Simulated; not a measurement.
`[F][Mg][O][SiH3]` + `C[CH2][ZnH]` → `[CH3][Mg][F]` + `[SiH3]O[CH2][ZnH]`  (redistribution)

Gas-phase electronic energies from the program, PBE0-D4/def2-TZVP geometries. CCSD(T)/CBS is the MP2 limit (def2-TZVPP, def2-QZVPP) plus CCSD(T) − MP2 in def2-TZVPP, frozen cores. Functionals use def2-TZVPP. B3LYP here is the variant with VWN-RPA as its local correlation; programs differ in this. For Mg outer-core shells are correlated without core-valence functions, which leaves a few kJ/mol of doubt a bond. Scalar relativity is left out up to krypton. Each species was taken in one conformer, which may not be the lowest.

`[F][Mg][O][SiH3]`:

```xyz
7

F     1.965    3.343    0.601
Mg    1.090    1.855    0.333
O     0.198    0.336    0.060
Si   -0.611   -1.039   -0.187
H    -0.302   -2.043    0.872
H    -2.085   -0.807   -0.176
H    -0.256   -1.644   -1.503
```

`C[CH2][ZnH]`:

```xyz
9

C    -0.136    0.330    1.082
C     0.599   -0.076   -0.195
Zn   -0.542   -0.504   -1.724
H    -0.753    1.221    0.933
H     0.558    0.557    1.898
H    -0.801   -0.460    1.441
H     1.236   -0.946    0.000
H     1.284    0.722   -0.503
H    -1.445   -0.843   -2.933
```

`[CH3][Mg][F]`:

```xyz
6

C     0.181    0.361    0.671
Mg   -0.298   -0.593   -1.101
F    -0.705   -1.404   -2.609
H     1.264    0.456    0.794
H    -0.242    1.369    0.710
H    -0.200   -0.189    1.536
```

`[SiH3]O[CH2][ZnH]`:

```xyz
10

Si   -1.677   -0.263   -0.539
O    -0.371   -0.196    0.457
C     0.897    0.231   -0.063
Zn    2.189    0.163    1.418
H    -2.820   -0.733    0.280
H    -1.432   -1.203   -1.669
H    -1.973    1.079   -1.115
H     0.812    1.245   -0.478
H     1.203   -0.420   -0.894
H     3.174    0.097    2.603
```

```tsv
level	ΔE (kcal/mol)	difference from CCSD(T)/CBS
PBE-D4	46.5	-5.4
revPBE-D4	46.7	-5.2
r2SCAN-D4	50.8	-1.1
B3LYP-D4	48.8	-3.1
r2SCAN0-D4	51.7	-0.2
ωB97X-V	49.6	-2.3
ωB97M-V	48.9	-3.0
B2PLYP	50.7	-1.2
PBE	46.7	-5.2
revPBE	47.0	-4.9
r2SCANh	51.3	-0.6
CAM-B3LYP	49.8	-2.1
HF/def2-SVP	56.6	4.7
CCSD(T)/def2-SVP	55.4	3.5
SCS-MP2/def2-QZVPP	53.8	1.9
MP2/CBS(def2)	54.3	2.4
CCSD(T)/CBS	51.9	0
```

(1) What do rigid-rotor, harmonic-oscillator terms from PBE0-D4/def2-TZVP frequencies (298.15 K, 1 bar) make of the CCSD(T)/CBS value? (An estimate is asked.)

Largest T1 diagnostic among the species: 0.014.

Results:

(1) The program gave: ΔZPE = -1.8 kcal/mol, ΔH = +50.4 kcal/mol, ΔS = 5 J/(mol·K), ΔG = +50.1 kcal/mol. Modes under 50 cm⁻¹ make the entropy rough.

From PBE to PBE0 (25 % exact exchange), in def2-TZVPP and without D4, ΔE moves by +2.4 kcal/mol. Leaving LDA and LC-ωPBE aside and taking each functional with its dispersion term where it has one, the values, not all of them listed here, spread over 5.4 kcal/mol, from PBE-D4 to PBE-QIDH. At CCSD(T), def2-SVP lies +3.5 kcal/mol from the extrapolated value and def2-TZVPP −1.1 kcal/mol.

Wall-clock times of runs on species here (6 to 10 atoms): revPBE-D4/def2-TZVPP single point (4 runs), 0.65 to 2.2 s each; PBE-D4/def2-TZVPP single point (4 runs), 0.8 to 2.2 s each; r2SCAN-D4/def2-TZVPP single point (4 runs), 1.5 to 4.3 s each; B97M-V/def2-TZVPP single point (4 runs), 2.6 to 10 s each; PBE0-D4/def2-TZVP relaxation (4 runs), 3.9 to 26 s each; PBE0-D4/def2-TZVP vibrational analysis (4 runs), 12 s to 2.2 min each. They ran on 2 to 4 threads of Arm Neoverse V1 or Arm Neoverse V2 (where recorded). Some hosts were shared, and the program was a development build.
